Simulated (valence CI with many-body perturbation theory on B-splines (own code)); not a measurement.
## E1 line list for Rf90+

Method: valence CI with perturbative core correlation (CI+MBPT): four valence electrons over a frozen Dirac-Fock core [Ne], a basis of 11 s, 11 p, 10 d, 8 f, 5 g, 2 h functions for each j, with the one-electron correlation potential Σ1 (screened to all orders), the two-electron term Σ2, the three-electron term Σ3, Breit, model QED; selected single and double excitations, second order for the rest, scaled by the run's own slope (own B-spline code, finite nucleus).

No measured spectrum was set against this ion. As an estimate, large intervals hold to a few tenths of a per cent, small ones and those within an open d or f shell to about a per cent. Among the levels kept, up to 670 cm⁻¹ of a level comes from second order outside the variational space, and about a tenth of that is noise between levels of different J, which matters for small intervals.

Lines 51 to 100 of 494 in falling wavelength, among levels below 533.44 Ry, chosen from the strongest by gf and those to the six lowest levels. Wavelengths and rates use the calculated energies. Electric multipoles are in the length gauge, E1 and E2 with the static RPA response of the core. Weak lines are less certain than strong ones. Lines between different terms over intervals too small for the method are left out, as are lines whose strength nearly cancels. Where a level lies close to another of its J and parity, the split of strength between their lines is uncertain. The highest levels of a list are the least certain.

Levels are named by their leading jj configuration (3d3/2^4 stands for four electrons in 3d with j = 3/2), which in mixed levels can hold well under half, so a name can repeat and another be missing. Letters in brackets count levels of one name in rising energy.

```tsv
λ vac (Å)	Upper	Lower	A (s⁻¹)	log gf	Branch %
17.74	(3p1/2^2 3d5/2^2) J=4	(3s 3p1/2 3d3/2 3d5/2) J=3 [c]	3.33e+11	-0.85	9.4
17.37	(3s 3p1/2 3d5/2^2) J=3 [b]	(3s 3p1/2 3p3/2 3d5/2) J=2 [d]	1.20e+12	-0.42	20.7
17.14	(3s 3p1/2 3d3/2 3d5/2) J=4 [c]	(3s 3p1/2 3p3/2 3d3/2) J=3 [c]	7.33e+11	-0.54	12.2
17.13	(3s 3p1/2^2 3d5/2) J=3	(3s^2 3p1/2 3d3/2) J=2	4.16e+10	-1.89	2.3
17.10	(3s 3p1/2 3d5/2^2) J=4 [a]	(3s 3p1/2 3p3/2 3d5/2) J=3 [b]	2.62e+11	-0.98	6.4
17.05	(3s 3p1/2 3d5/2^2) J=3 [a]	(3s 3p1/2 3p3/2 3d5/2) J=2 [c]	4.03e+11	-0.91	10.2
17.05	(3s 3p1/2 3d5/2^2) J=5	(3s 3p1/2 3p3/2 3d5/2) J=4 [c]	1.02e+12	-0.31	30.0
17.01	(3s 3p1/2 3d5/2^2) J=4 [b]	(3s 3p1/2 3p3/2 3d5/2) J=3 [d]	1.33e+12	-0.28	33.5
16.95	(3s^2 3d5/2^2) J=2	(3s^2 3p3/2 3d5/2) J=1	1.06e+12	-0.64	24.3
16.95	(3s 3p1/2 3d5/2^2) J=3 [b]	(3s 3p1/2 3p3/2 3d5/2) J=3 [d]	6.56e+11	-0.70	11.3
16.93	(3s 3p3/2^2 3d5/2) J=1 [a]	(3s 3p3/2^3) J=2	1.14e+12	-0.83	2.8
16.91	(3s^2 3d5/2^2) J=4	(3s^2 3p3/2 3d5/2) J=3	2.82e+12	0.04	71.2
16.89	(3s 3p3/2^2 3d5/2) J=3 [a]	(3s 3p3/2^3) J=2	6.45e+11	-0.71	1.9
16.89	(3s 3p1/2 3p3/2 3d5/2) J=2 [b]	(3s 3p1/2 3p3/2^2) J=2 [b]	5.45e+11	-0.93	4.4
16.89	(3s 3p1/2 3d5/2^2) J=3 [b]	(3s 3p1/2 3p3/2 3d5/2) J=2 [c]	9.28e+11	-0.56	16.0
16.87	(3s 3p1/2 3d3/2 3d5/2) J=4 [c]	(3s 3p1/2 3p3/2 3d3/2) J=3 [b]	6.09e+11	-0.63	10.1
16.86	(3s 3p1/2 3d3/2 3d5/2) J=1 [b]	(3s 3p1/2 3p3/2 3d3/2) J=1 [c]	8.99e+11	-0.94	21.6
16.83	(3p1/2^2 3d5/2^2) J=2	(3p1/2^2 3p3/2 3d5/2) J=1	6.23e+11	-0.88	15.6
16.78	(3s 3p1/2 3d5/2^2) J=2 [b]	(3s 3p1/2 3p3/2 3d5/2) J=1 [c]	5.70e+11	-0.92	11.0
16.74	(3p1/2^2 3d5/2^2) J=4	(3p1/2^2 3p3/2 3d5/2) J=3	1.49e+12	-0.25	41.9
16.74	(3s 3p1/2 3d3/2 3d5/2) J=2 [d]	(3s 3p1/2 3p3/2 3d3/2) J=1 [d]	8.96e+11	-0.73	0.8
16.74	(3p1/2^2 3d3/2 3d5/2) J=4	(3p1/2^2 3p3/2 3d3/2) J=3	1.11e+12	-0.38	52.1
16.73	(3s 3p1/2 3d5/2^2) J=4 [a]	(3s 3p1/2 3p3/2 3d5/2) J=3 [a]	2.19e+12	-0.08	53.1
16.72	(3s^2 3d3/2 3d5/2) J=3	(3s^2 3p3/2 3d3/2) J=2	1.82e+12	-0.27	1.5
16.72	(3s 3p1/2 3p3/2 3d5/2) J=3 [c]	(3s 3p1/2 3p3/2^2) J=2 [b]	3.90e+11	-0.94	1.1
16.72	(3s^2 3p3/2 3d5/2) J=2	(3s^2 3p3/2^2) J=2	1.30e+12	-0.57	82.0
16.68	(3s 3p1/2 3d5/2^2) J=2 [a]	(3s 3p1/2 3p3/2 3d5/2) J=1 [a]	5.66e+11	-0.93	13.4
16.67	(3s 3p1/2 3d5/2^2) J=5	(3s 3p1/2 3p3/2 3d5/2) J=4 [b]	1.29e+12	-0.23	38.0
16.65	(3p1/2^2 3d3/2 3d5/2) J=3	(3p1/2^2 3p3/2 3d3/2) J=2	7.23e+11	-0.68	36.0
16.64	(3s 3p1/2 3d3/2 3d5/2) J=3 [b]	(3s 3p1/2 3p3/2 3d3/2) J=2 [c]	8.27e+11	-0.62	16.2
16.61	(3s 3p3/2^2 3d5/2) J=1 [b]	(3s 3p3/2^3) J=1	2.31e+12	-0.54	2.2
16.60	(3s 3p1/2^2 3d5/2) J=2	(3s^2 3p1/2 3d3/2) J=2	2.23e+09	-3.34	0.1
16.59	(3s^2 3p1/2 3d5/2) J=2	(3s^2 3p1/2 3p3/2) J=2	2.51e+11	-1.29	11.6
16.56	(3p1/2^2 3p3/2 3d5/2) J=2	(3s 3p1/2 3p3/2 3d3/2) J=2 [b]	8.53e+11	-0.76	5.3
16.55	(3s 3p1/2 3d3/2 3d5/2) J=3 [d]	(3s 3p1/2 3p3/2 3d3/2) J=2 [e]	1.01e+12	-0.54	1.0
16.54	(3s^2 3d5/2^2) J=2	(3s^2 3p3/2 3d5/2) J=3	5.45e+11	-0.95	12.5
16.54	(3s 3p1/2 3p3/2 3d5/2) J=3 [b]	(3s 3p1/2 3p3/2^2) J=3	1.36e+12	-0.41	16.6
16.51	(3s 3p1/2 3p3/2 3d5/2) J=2 [a]	(3s 3p1/2 3p3/2^2) J=2 [a]	1.26e+12	-0.59	14.8
16.50	(3s^2 3p1/2 3d5/2) J=3	(3s^2 3p1/2 3p3/2) J=2	1.77e+12	-0.30	100.0
16.49	(3s 3p1/2 3d3/2 3d5/2) J=3 [c]	(3s 3p1/2 3p3/2 3d3/2) J=2 [d]	1.86e+12	-0.27	2.4
16.49	(3s 3p1/2 3d3/2 3d5/2) J=4 [a]	(3s 3p1/2 3p3/2 3d3/2) J=3 [a]	7.03e+11	-0.59	8.3
16.49	(3s 3p1/2^2 3d5/2) J=2	(3s 3p1/2^2 3p3/2) J=1	1.20e+12	-0.61	62.4
16.46	(3s 3p1/2 3d5/2^2) J=4 [b]	(3s 3p1/2 3p3/2 3d5/2) J=4 [c]	7.43e+11	-0.57	18.6
16.44	(3p1/2^2 3d3/2 3d5/2) J=2	(3p1/2^2 3p3/2 3d3/2) J=1	8.87e+11	-0.75	41.9
16.44	(3s 3p1/2 3d5/2^2) J=1 [b]	(3s 3p1/2 3p3/2 3d5/2) J=2 [d]	1.35e+12	-0.79	24.7
16.43	(3s^2 3d3/2 3d5/2) J=2	(3s^2 3p3/2 3d3/2) J=2	7.71e+11	-0.81	0.6
16.39	(3s 3p1/2 3p3/2 3d5/2) J=2 [d]	(3s 3p1/2 3p3/2^2) J=1 [b]	2.25e+12	-0.34	3.0
16.39	(3s 3p1/2 3d3/2 3d5/2) J=2 [b]	(3s 3p1/2 3p3/2 3d3/2) J=2 [c]	9.17e+11	-0.73	20.2
16.39	(3s 3p1/2 3d5/2^2) J=4 [b]	(3s 3p1/2 3p3/2 3d5/2) J=3 [c]	3.72e+11	-0.87	9.3
16.38	(3s^2 3p3/2 3d5/2) J=1	(3s^2 3p3/2^2) J=0	2.02e+12	-0.61	75.3
```

Timing: the calculation behind this needed 1.9 min (wall time) on one thread of Arm Neoverse V2. The host was shared, so the time is rough.
